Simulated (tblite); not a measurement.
Parent: `[CH:1]#[C:2][c:3]1[cH:4][n:5][n:6][cH:7][c:8]1[CH2:9][CH3:10]` with C7–C8–C9–C10 95°, C8H8N2.

Computed geometry: GFN2-xTB, gas phase. One conformer each, not checked by frequencies here.

```tsv
coordinate of the parent	value
C1≡C2	1.201 Å
C2–C3	1.412 Å
C3–C4	1.405 Å
C4–N5	1.314 Å
N5–N6	1.301 Å
N6–C7	1.318 Å
C7–C8	1.396 Å
C8–C9	1.496 Å
C9–C10	1.531 Å
C3–C8	1.397 Å
C1–C2–C3	179.3°
C2–C3–C4	120.8°
C2–C3–C8	122.4°
C4–C3–C8	116.8°
C3–C4–N5	123.0°
C4–N5–N6	120.5°
N5–N6–C7	120.3°
N6–C7–C8	123.9°
C7–C8–C9	122.2°
C3–C8–C7	115.5°
C3–C8–C9	122.2°
C8–C9–C10	110.2°
```

How does the shared frame change in `[CH:1]#[C:2][c:3]1[cH:4][n:5][n:6][cH:7][c:8]1[Cl:9]`, C6H3ClN2? Atoms pair as C1 = C1, C2 = C2, C3 = C3, C4 = C4, N5 = N5, N6 = N6, C7 = C7, C8 = C8 (parent first).

| parent | relative | value in the relative | change |
| --- | --- | --- | --- |
| C1≡C2 | C1≡C2 | 1.201 Å | 0.000 |
| C2–C3 | C2–C3 | 1.410 Å | -0.002 |
| C3–C4 | C3–C4 | 1.407 Å | +0.002 |
| C4–N5 | C4–N5 | 1.312 Å | -0.002 |
| N5–N6 | N5–N6 | 1.299 Å | -0.002 |
| N6–C7 | N6–C7 | 1.317 Å | -0.001 |
| C7–C8 | C7–C8 | 1.395 Å | -0.001 |
| C3–C8 | C3–C8 | 1.395 Å | -0.002 |
| C1–C2–C3 | C1–C2–C3 | 179.8° | +0.5 |
| C2–C3–C4 | C2–C3–C4 | 121.5° | +0.7 |
| C2–C3–C8 | C2–C3–C8 | 122.9° | +0.5 |
| C4–C3–C8 | C4–C3–C8 | 115.6° | -1.2 |
| C3–C4–N5 | C3–C4–N5 | 123.2° | +0.2 |
| C4–N5–N6 | C4–N5–N6 | 120.7° | +0.2 |
| N5–N6–C7 | N5–N6–C7 | 120.8° | +0.5 |
| N6–C7–C8 | N6–C7–C8 | 122.5° | -1.4 |
| C3–C8–C7 | C3–C8–C7 | 117.3° | +1.8 |

No shared bond changes by more than 0.004 Å. Bonds of the relative outside the shared frame: C8–Cl9 1.723 Å. Point group C1 → Cs.

How does the shared frame change in `[CH:1]#[C:2][c:3]1[cH:4][n:5][n:6][cH:7][c:8]1[F:9]`, C6H3FN2? Atoms pair as C1 = C1, C2 = C2, C3 = C3, C4 = C4, N5 = N5, N6 = N6, C7 = C7, C8 = C8 (parent first).

```
  parent  relative  value in the relative  change
   C1≡C2     C1≡C2                1.201 Å   0.000
   C2–C3     C2–C3                1.410 Å  -0.002
   C3–C4     C3–C4                1.408 Å  +0.003
   C4–N5     C4–N5                1.312 Å  -0.002
   N5–N6     N5–N6                1.299 Å  -0.002
   N6–C7     N6–C7                1.318 Å   0.000
   C7–C8     C7–C8                1.391 Å  -0.005
   C3–C8     C3–C8                1.392 Å  -0.005
C1–C2–C3  C1–C2–C3                 179.5°    +0.2
C2–C3–C4  C2–C3–C4                 122.2°    +1.4
C2–C3–C8  C2–C3–C8                 123.2°    +0.8
C4–C3–C8  C4–C3–C8                 114.6°    -2.2
C3–C4–N5  C3–C4–N5                 123.3°    +0.3
C4–N5–N6  C4–N5–N6                 121.1°    +0.6
N5–N6–C7  N5–N6–C7                 120.5°    +0.2
N6–C7–C8  N6–C7–C8                 121.9°    -2.0
C3–C8–C7  C3–C8–C7                 118.6°    +3.1
```

Of the parent's bonds, C7–C8 and C3–C8 change most and about equally (-0.005 Å). Bonds of the relative outside the shared frame: C8–F9 1.340 Å. Point group C1 → Cs.

Of two of the runs behind this (GFN2-xTB geometry optimisation; inputs of 12 to 18 atoms), the shorter took 0.16 s of wall time and the longer 0.77 s, on one thread of Arm Neoverse N1 or Arm Neoverse V1. The hosts were shared with other jobs, which can slow a run.
